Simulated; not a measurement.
Values are calculated unless marked as measured or tabulated.
Hs5+, configuration [Rn] 5f14 6d(3/2: 3, 5/2: 0) (the NIST ground configuration). Code: a radial shooting solver on a logarithmic mesh with Libxc functionals. Model: Dirac Kohn-Sham, BLYP, spin-unpolarised, spherical densities, finite nucleus; Fermi nuclear charge, rms radius 5.97 fm (estimated from 0.836 A^(1/3) + 0.57 fm).

Spin-orbit splittings of the eigenvalues, e(l+1/2) - e(l-1/2), with zeta = 2 splitting/(2l+1) and mean radii in bohr:

shell  occ.  splitting (eV)  zeta (eV)  <r> j=l-1/2  <r> j=l+1/2
2p        6            8834       5889      0.03386      0.04654
3p        6               ?          ?       0.1056       0.1282
3d       10           378.4      151.3       0.1095       0.1158
4p        6           594.2      396.1       0.2404       0.2822
4d       10           99.63      39.85       0.2741       0.2855
4f       14           28.84      8.241       0.2655       0.2708
5p        6           164.9      109.9       0.4979       0.5823
5d       10           23.80      9.518       0.6223       0.6488
5f       14           4.523      1.292       0.7892       0.8090
6p        6           31.52      21.01        1.103        1.327
6d        3           2.848      1.139        1.669        1.747

Estimate the 3p splitting.

Answer. 2118 eV (zeta = 1412 eV).

Timing: the run behind this needed 0.34 s (wall time) on one thread (processor not recorded).
